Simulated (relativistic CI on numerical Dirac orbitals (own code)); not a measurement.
# Radial parameters of Fl⁹⁷⁺

Method of calculation: Dirac-Coulomb-Breit CI, separate exchange-only KLI orbitals for each configuration, model QED, unscaled Slater integrals (own radial code, finite nucleus).

Slater integrals F^k, G^k are unscaled and averaged over j, outside the closed core [Ne]; ζ comes from projecting the Hamiltonian with its Breit term on Σ l·s of the shell.

- 3s2.3p5: ζ(3p) = 1.7594e+07 cm⁻¹; <r>(3p) = 0.1043, <r^2>(3p) = 0.01284 (bohr units).
- 3s2.3p4.3d: F^2(3p,3p) = 889370, ζ(3p) = 1.7598e+07, F^2(3p,3d) = 918070, G^1(3p,3d) = 973180, G^3(3p,3d) = 646040, ζ(3d) = 1.8572e+06 cm⁻¹; <r>(3p) = 0.1043, <r^2>(3p) = 0.01285, <r>(3d) = 0.09713, <r^2>(3d) = 0.01091 (bohr units).
- 3s.3p5.3d: G^1(3s,3p) = 1.1679e+06, ζ(3p) = 1.7604e+07, G^2(3s,3d) = 844070, F^2(3p,3d) = 918010, G^1(3p,3d) = 973090, G^3(3p,3d) = 645970, ζ(3d) = 1.864e+06 cm⁻¹; <r>(3s) = 0.09864, <r^2>(3s) = 0.0113, <r>(3p) = 0.1043, <r^2>(3p) = 0.01285, <r>(3d) = 0.09713, <r^2>(3d) = 0.01091 (bohr units).

Averages of the first 10 configurations, taken without configuration mixing, which lowers the lowest level and can move excited configurations by several eV; other configurations of the list can lie among them:

```json
{"Configuration": "3s2.3p5", "Parity": "odd", "States": "6", "Average energy above the lowest level (eV)": "1092.2"}
{"Configuration": "3s2.3p4.3d", "Parity": "even", "States": "150", "Average energy above the lowest level (eV)": "2966.0"}
{"Configuration": "3s.3p6", "Parity": "even", "States": "2", "Average energy above the lowest level (eV)": "3689.9"}
{"Configuration": "3s.3p5.3d", "Parity": "odd", "States": "120", "Average energy above the lowest level (eV)": "5545.8"}
{"Configuration": "3s.3p4.3d2", "Parity": "even", "States": "1350", "Average energy above the lowest level (eV)": "7416.9"}
{"Configuration": "3p6.3d", "Parity": "even", "States": "10", "Average energy above the lowest level (eV)": "8167.6"}
{"Configuration": "3s2.3p4.4s", "Parity": "even", "States": "30", "Average energy above the lowest level (eV)": "8137.1"}
{"Configuration": "3s2.3p3.3d.4p", "Parity": "even", "States": "1200", "Average energy above the lowest level (eV)": "11028.9"}
{"Configuration": "3s2.3p4.4p", "Parity": "odd", "States": "90", "Average energy above the lowest level (eV)": "9154.2"}
{"Configuration": "3s.3p4.3d.4s", "Parity": "even", "States": "600", "Average energy above the lowest level (eV)": "12583.5"}
```

Timing: the run behind this took 2.3 s of wall time on one thread of Arm Neoverse N1. The host was shared with other jobs, which can slow a run.
